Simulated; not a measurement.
A set of 12 reactions (ligand exchange), with CCSD(T)/CBS values in kJ/mol:

| reaction | ΔE |
| --- | --- |
| `[TeH][Al]1[CH2][O]1` + HCl → `[Cl][Al]1[CH2][O]1` + H₂Te | -32.0 |
| `C#[C][AlH][CH2]C` + H₂Se → `C[CH2][AlH][SeH]` + `C#C` | -68.2 |
| `[SH][Ge][Br]` + HBr → `[Br][Ge][Br]` + H₂S | -31.1 |
| `CCB(Cl)Br` + H–F → `FB(Cl)Br` + `CC` | -115.1 |
| `[SiH3]C1=NCO1` + `N[SiH](N)O` → `N[SiH](N)O[SiH3]` + `C1=NCO1` | -109.5 |
| `C=C[SiH2]Br` + `[NH2][AlH2]` → `[AlH2][NH][SiH2]Br` + `C=C` | -63.4 |
| `C[O][Mg][O][SiH3]` + `NC(O)O` → `NC(O)O[SiH3]` + `C[O][Mg][OH]` | 43.1 |
| `[SiH3][CH2][AlH][CH2]Cl` + CH₃OH → `C[O][AlH][CH2]Cl` + `C[SiH3]` | -117.8 |
| `C[SiH2][B]1[O][AlH]1` + H₂S → `S[B]1[O][AlH]1` + `C[SiH3]` | -81.5 |
| `[TeH][Al]1[CH2][O]1` + CH₃OH → `C[O][Al]1[CH2][O]1` + H₂Te | -0.6 |
| `[NH2][GeH]` + H–F → `[F][GeH]` + NH₃ | -18.0 |
| `[F][In]([SH])[SH]` + HBr → `[F][In]([SH])[Br]` + H₂S | -40.1 |

Isolated molecules relaxed with PBE0-D4/def2-TZVP; ΔE leaves out vibrations. CBS: MP2 limit from def2 TZ/QZ plus the TZ coupled-cluster correction, frozen cores. This one scheme is used for every species. Functionals use def2-TZVPP. B3LYP here is the variant with VWN-RPA as its local correlation; programs differ in this. def2 core potentials past Kr. For Br, Ge, In, Mg, Se, Te outer-core shells are correlated without core-valence functions, which leaves a few kJ/mol of doubt a bond. Scalar relativity is left out up to krypton. One conformer a species, not always the lowest. Close contacts that the SMILES don't draw, and that count in the energies: Cl···Al 2.48 Å in `[SiH3][CH2][AlH][CH2]Cl`; Cl···Al 2.55 Å in `C[O][AlH][CH2]Cl`.

Problem. Give the mean, mean absolute and largest difference (level minus CCSD(T)/CBS, kJ/mol) for: PBE-D4, r2SCAN-D4, PBE0-D4, B3LYP-D4, ωB97X-V, ωB97M-V, B2PLYP, r2SCAN, B3LYP, HF/def2-TZVPP, CCSD/def2-TZVPP, CCSD(T)/def2-TZVPP, HF/CBS(def2), CCSD/CBS(def2). (An estimate is asked.)

Solution. The calculation gave: 
| level | mean | mean absolute | largest |
| --- | --- | --- | --- |
| PBE-D4 | 3.0 | 6.0 | 14.7 |
| r2SCAN-D4 | -2.6 | 3.9 | -14.8 |
| PBE0-D4 | 1.1 | 3.4 | 6.6 |
| B3LYP-D4 | -4.7 | 5.8 | -14.4 |
| ωB97X-V | -4.4 | 5.5 | -13.3 |
| ωB97M-V | -4.1 | 4.9 | -11.6 |
| B2PLYP | -4.9 | 5.9 | -17.6 |
| r2SCAN | -2.8 | 4.3 | -16.8 |
| B3LYP | -5.9 | 7.9 | -25.2 |
| HF/def2-TZVPP | -13.3 | 15.2 | -31.8 |
| CCSD/def2-TZVPP | -2.8 | 3.6 | -8.9 |
| CCSD(T)/def2-TZVPP | -0.8 | 2.3 | -6.0 |
| HF/CBS(def2) | -13.9 | 16.1 | -32.4 |
| CCSD/CBS(def2) | -2.0 | 2.2 | -3.9 |

The largest T1 diagnostic in the set is 0.016, for `S[B]1[O][AlH]1` (customary mark 0.02).

CCSD(T)/CBS is a level of theory with its own doubt, and the functionals carry their triple-zeta basis error, so these figures describe this set and don't rank the functionals.

Wall-clock times of runs on species here (2 to 13 atoms): PBE-D4/def2-TZVPP single point (40 runs), 0.2 to 4.4 s each on 2 to 4 threads, plus one NVIDIA H100 GPU for one of the runs; B3LYP-D4/def2-TZVPP single point (40 runs), 0.25 to 8.5 s each on 2 to 4 threads, plus one NVIDIA H100 GPU for one of the runs; B97M-V/def2-TZVPP single point (32 runs), 0.45 to 12 s each on 2 to 4 threads; wB97X-V/def2-TZVPP single point (40 runs), 0.4 to 14 s each on 2 to 4 threads, plus one NVIDIA H100 GPU for one of the runs; PBE0-D4/def2-TZVP relaxation (40 runs), 0.6 to 70 s each on 2 to 4 threads, plus one NVIDIA H100 GPU for one of the runs; PBE0-D4/def2-TZVP vibrational analysis (32 runs), 1.2 s to 3.1 min each on 2 to 4 threads. They ran on various AMD EPYC, Arm Neoverse and Intel Xeon processors (where recorded). Some hosts and some GPUs were shared with other jobs. The program was a development build.
